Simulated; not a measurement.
Reactions of `CC1(Cl)C=C1`.

Gas-phase electronic energies from the program, PBE0-D4/def2-TZVP geometries. CCSD(T)/CBS adds triple-zeta CCSD(T) − MP2 to the extrapolated MP2 energy (def2 sets, frozen cores). This one scheme is used for every species, atoms too. No spin–orbit coupling; open shells (•) take unrestricted orbitals. Spin–orbit coupling would lower the free atoms: a little for C, Cl. One conformer a species, not always the lowest.

```tsv
reaction	CCSD/CBS(def2) (kJ/mol)
`CC1(Cl)C=C1` + H₂O → `CC1(O)C=C1` + HCl	19
`CC1(Cl)C=C1` + `[OH][Al]([OH])[SH]` → `C[O][Al]([OH])[SH]` + `ClC1C=C1`	76
`CC1(Cl)C=C1` → 4 C• + Cl• + 5 H•	3948
`CC1(Cl)C=C1` + H–F → `CC1(F)C=C1` + HCl	7
`CC1(Cl)C=C1` → `ClC1C=C1` + `[CH2]` (triplet)	437
`CC1(Cl)C=C1` + SiH₄ → `[SiH3]C1(Cl)C=C1` + CH₄	-29
`CC1(Cl)C=C1` + `c1ccccc1` → `Cc1ccccc1` + `ClC1C=C1`	5
`CC1(Cl)C=C1` + H₂ → `ClC1C=C1` + CH₄	-58
```

(1) Give the CCSD(T)/CBS values in the same order. (Best estimate.)

Largest T1 diagnostic: 0.012, for `[OH][Al]([OH])[SH]`.

## Answers

(1) Computed: 21, 78, 4022, 11, 450, -31, 5, -53 kJ/mol.

Wall times of runs on species here: PBE0-D4/def2-TZVP relaxation (16 runs), 0.15 to 41 s each. They ran on 2 to 4 threads of various AMD EPYC and Arm Neoverse processors (where recorded), plus one NVIDIA H100 GPU for one of the runs. Some shared hosts and GPUs; development build.
